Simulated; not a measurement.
Ta V, configuration [Xe] 4f14 5d1.

Calculated with a radial shooting solver on a logarithmic mesh with Libxc functionals: Dirac Kohn-Sham, LDA (Slater exchange, Perdew-Wang correlation), spin-unpolarised, spherical densities, point nucleus; open shells are shared between the two j in proportion to 2j + 1.

Energy parts (eV):
| part | energy |
|---|---|
| total | -424867.39 |
| kinetic | 476939.75 |
| electron-nucleus | -1057081.32 |
| Hartree | 163621.91 |
| exchange-correlation | -8347.73 |

Orbitals (lengths in bohr, moments of r in powers of bohr):
orbital  occ.  eigenvalue (eV)      <r>
1s1/2       2        -67264.99  0.01867
2s1/2       2        -11585.76  0.07838
2p1/2       2        -11077.20  0.06489
2p3/2       4        -9808.285  0.07273
3s1/2       2        -2686.088   0.2045
3p1/2       2        -2459.751   0.1944
3p3/2       4        -2186.638   0.2090
3d3/2       4        -1803.447   0.1830
3d5/2       6        -1743.910   0.1875
4s1/2       2        -580.7455   0.4589
4p1/2       2        -487.4900   0.4646
4p3/2       4        -424.3836   0.4980
4d3/2       4        -270.9307   0.5167
4d5/2       6        -259.3387   0.5283
4f5/2       6         -68.3510   0.6294
4f7/2       8         -66.3560   0.6396
5s1/2       2        -115.0266    1.091
5p1/2       2         -87.5214    1.197
5p3/2       4         -78.2770    1.291
5d3/2     0.4         -42.0032    1.708
5d5/2     0.6         -41.0481    1.746

The highest occupied level is 5d5/2 at -41.048 eV. Summed over all electrons, <r^2> = 30.13 bohr^2, which gives a Langevin (diamagnetic) susceptibility term of -23.9 x 10^-6 cm^3/mol.

Cost: the calculation behind this took 0.14 s on one thread (processor not recorded).
